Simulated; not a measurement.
Isolated molecules relaxed with PBE0-D4/def2-TZVP; ΔE leaves out vibrations. CBS: MP2 limit from def2 TZ/QZ plus the TZ coupled-cluster correction, frozen cores. Functionals use def2-TZVPP. B3LYP here is the variant with VWN-RPA as its local correlation; programs differ in this. One conformer a species, not always the lowest.

Consider the redistribution: `C=C[SiH](C)O` + `C[SiH](S)O[SiH3]` → `C=C[SiH](C)O[SiH3]` + `C[SiH](O)S`.

(1) Is it downhill or uphill in electronic energy at CCSD(T)/CBS, and by how much? (Estimate.)

(2) What do these levels give: B3LYP-D4, r2SCAN, PBE0, SCS-MP2/def2-TZVPP, HF/def2-QZVPP, MP2/def2-QZVPP? (Best estimate.)

Largest T1 diagnostic among the species: 0.011.

Results:

(1) The calculation gave: Downhill: ΔE = -5.0 kJ/mol.

(2) The program gave: B3LYP-D4 -5.4, r2SCAN -5.2, PBE0 -5.5, SCS-MP2/def2-TZVPP -4.8, HF/def2-QZVPP -6.9, MP2/def2-QZVPP -4.7 kJ/mol.

Wall-clock times of runs on species here: PBE0-D4/def2-TZVP vibrational analysis (3 runs), 2.5 to 7.6 min each. They ran on 2 to 4 threads of Arm Neoverse V2 (where recorded), plus one NVIDIA H100 GPU for one of the runs. Some shared hosts and GPUs; development build.
